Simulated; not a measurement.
Values are calculated unless marked as measured or tabulated.
Fractional charge and spin in the 6s shell of mendelevium: the spin-up occupation runs from 0 to 1 and the spin-down occupation from 0 to 1; the fullest corner is Md2+, [Xe] 4f14 5d10 5f(up 6.5, down 6.5) 6p6 6s(up 1, down 1). Level of theory: scalar-relativistic Kohn-Sham, PBEsol, spin-polarised, spherical densities, point nucleus (a radial shooting solver on a logarithmic mesh with Libxc functionals). Energy (eV) above the fullest corner. The planes named below are the two flat planes that join the four corners, with an edge along up + down = one added electron.

down \ up        0      0.5       1
0          183.754  132.037  84.113
0.5        132.037   84.308  40.270
1           84.113   40.270   0.000

Corners above the fullest one (they belong to Md3+ and the next ion): (up 1, down 0) 84.113 eV, (up 0, down 1) 84.113 eV, (up 0, down 0) 183.75 eV. With half an added electron in each spin the energy lies 0.194 eV from the planes, and with half an added electron in spin up alone -1.897 eV. The planes are only a guide here: the flat-plane condition holds for ground states with one frontier orbital, while this shell lies below other occupied shells, so the corners above the fullest one are inner-hole states and not the ground states of those ions.

Run times: 6 timed runs behind this took 0.56 to 0.64 s of wall time each (median 0.61 s), on one thread (processor not recorded).
